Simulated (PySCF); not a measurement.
C$_{4}$H$_{3}$O (SMILES [c]1ccoc1), doublet, at a GFN2-xTB geometry.

Here is a job for PySCF.
```python
from pyscf import gto, scf, dft

mol = gto.M(
    atom='''
O     0.003210    0.037124    1.100777
C    -0.004705    1.132784    0.306132
C     0.006077   -1.038904    0.290733
C    -0.006685    0.732466   -0.983357
C     0.000199   -0.672687   -1.022982
H    -0.008057    2.094604    0.774367
H     0.012330   -2.003975    0.757835
H     0.000727   -1.309578   -1.881567
''',
    basis='6-31g*',
    charge=0,
    spin=1,
    verbose=4,
)

mf = dft.UKS(mol)
mf.xc = 'm062x'
mf.kernel()
mf.analyze()
```

Problem. Give the HOMO energy at the level M062X/6-31G* (PySCF).

Solution. -7.60 eV

Problem. What is the computed <S^2> (M062X/6-31G*)?

Solution. 0.760

These values belong to the state on which the SCF converged, which isn't shown to be the lowest.
